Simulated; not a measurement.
Neutral zinc, 30 electrons, occupied as [Ar] 3d10 4s2.

All-electron calculation, scalar-relativistic Kohn-Sham, PBEsol, spin-polarised, spherical densities, point nucleus. Program: a radial shooting solver on a logarithmic mesh with Libxc functionals.

Energy parts (hartree):
part                       energy
total                 -1794.60086
kinetic                1822.98645
electron-nucleus      -4326.08160
Hartree                 778.56158
exchange-correlation    -70.06729

Orbitals (lengths in bohr, moments of r in powers of bohr; <r^-3> diverges for s and p1/2):
| orbital | occ. | eigenvalue (hartree) | <r^-3> | <r^4> |
|---|---|---|---|---|
| 1s | 2 | -349.7522 | - | 0.00002989 |
| 2s | 2 | -42.52918 | - | 0.006345 |
| 2p | 6 | -36.87666 | 793.8 | 0.004699 |
| 3s | 2 | -4.73784 | - | 0.4714 |
| 3p | 6 | -3.05960 | 102.9 | 0.6460 |
| 3d | 10 | -0.37370 | 9.455 | 4.045 |
| 4s | 2 | -0.22043 | - | 121.6 |

The highest occupied level is 4s at -5.998 eV. Summed over all electrons, <r^2> = 32.84 bohr^2, which gives a Langevin (diamagnetic) susceptibility term of -26 x 10^-6 cm^3/mol. The density falls to 0.001 e/bohr^3 at r = 4.18 bohr. For comparison, the ionisation energy in NIST's Atomic Spectra Database is 9.394 eV (measured). In exact Kohn-Sham theory the highest level is minus the ionisation energy, but local and semilocal functionals leave it too shallow, through self-interaction and a potential that decays too fast; potentials with the right tail come closer.

Timing: the run behind this took 0.19 s on one thread (processor not recorded).
